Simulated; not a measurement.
Ideal-gas functions of CH4FIOSi, SMILES `FC(I)O[SiH3]` at 298.15 K and 1 bar, from a frequency run at PBE0-D4/def2-TZVP.

Molar mass 206.03 g/mol, point group C1 (symmetry number 1), electronic degeneracy 1, moments of inertia 119.856, 490.54, 558.629 u Å². Harmonic wavenumbers (cm⁻¹, unscaled): 56, 85, 146, 260, 277, 586, 612, 710, 742, 751, 937, 948, 956, 1059, 1213, 1292, 1371, 2254, 2263, 2278, 3145.

Use S(trans) = R[1.5 ln M + 2.5 ln T − 1.1517]; rotational temperatures θ = 24.2544 K / I; S(rot) = R[ln(√π/σ · √(T³/θAθBθC)) + 1.5]; for each mode x = 1.438777 ν̃/T, S = R[x/(eˣ − 1) − ln(1 − e⁻ˣ)] and H = RT x/(eˣ − 1); 1 cm⁻¹ = 0.0119627 kJ/mol; R = 8.31446 J/(mol·K).

By hand: the entropy, in J/(mol·K).

Translation 175.3. Rotation: θ = 0.2024, 0.0494, 0.0434 K, giving 120.5. Vibration, mode by mode: 19.22, 15.78, 11.40, 6.95, 6.49, 1.98, 1.80, 1.23, 1.09, 1.05, 0.50, 0.48, 0.47, 0.31, 0.16, 0.12, 0.08, 0.00, 0.00, 0.00, 0.00, in all 69.1. Electronic 0.0. Sum 364.9 J/(mol·K).

By hand: H − E and G − E in kJ/mol, counted from the electronic energy.

Zero-point energy ½ × 21941 × 0.0119627 = 131.2; thermal vibration 10.5; translation, rotation and pV give 4 RT = 9.9. H − E = 151.6 kJ/mol, and G − E = 151.6 − 298.15 × 364.9/1000 = 42.8 kJ/mol.

Vibration gives 19 % of the entropy, 46.4 J/(mol·K) of it from the modes under 150 cm⁻¹: soft modes count most, and the harmonic formula is weakest for them. The sum counts one conformer and one mirror image; others add a mixing term.

Wall-clock times of runs on this molecule (9 atoms): PBE0-D4/def2-TZVP relaxation, 54 s; PBE0-D4/def2-TZVP vibrational analysis, 2.7 min. They ran on 4 threads of Arm Neoverse V1. The hosts were shared, and the program was a development build.
